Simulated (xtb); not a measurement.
H₇Si₃, charge +1, singlet, at a GFN2-xTB geometry (a state made from the parent by changing its charge), atoms displaced at random by about 0.06 Å a coordinate; GFN2-xTB (xtb).

Starting point, a job that works:

The xtb input:
```
$ xtb mol.xyz --gfn 2 --chrg 1 --uhf 0 --ohess --json

# file mol.xyz
10

Si     2.30574434     0.28097940     0.20359387
Si     0.04372741    -0.28554943    -0.31401617
Si    -2.27598319     0.02736141     0.11695377
H      2.98228205    -0.95604787     0.63729172
H      2.09309560     1.36324282     1.27959657
H      2.86480909     0.87748484    -0.99749318
H      0.06350439    -1.33438018    -1.51022941
H     -2.90694420    -1.31680839     0.27561727
H     -2.69181330     0.78368955    -0.83074382
H     -2.24871889     0.75076698     1.59192291
```

The optimisation converges to -8.31320 Eh, at a structure with two imaginary frequencies, so not a minimum.

Edit:
```diff
-$ xtb mol.xyz --gfn 2 --chrg 1 --uhf 0 --ohess --json
+$ xtb mol.xyz --gfn 2 --chrg 1 --uhf 0 --ohess --solvent --json
```

Task: What does the program do after this edit?

Result: An option is misspelt. The program ignores the option; the run is otherwise unchanged.

Edit:
```diff
-$ xtb mol.xyz --gfn 2 --chrg 1 --uhf 0 --ohess --json
+$ xtb mol.xyz --gfn 2 --chrg 1 --uhf 0 --ohess --iterations 3 --json
```

Task: Predict the outcome of the edited job.

Result: --iterations 3 is too few SCF cycles. The run doesn't converge: `-1- scf: Self consistent charge iterator did not converge`.

Edit:
```diff
-$ xtb mol.xyz --gfn 2 --chrg 1 --uhf 0 --ohess --json
+$ xtb mol.xyz --gfn 3 --chrg 1 --uhf 0 --ohess --json
```

Task: What happens when this is run?

Result: --gfn 3 names no method. The program accepts it and gives the same energy as the correct input, -8.31320 Eh, so here the slip does no harm.
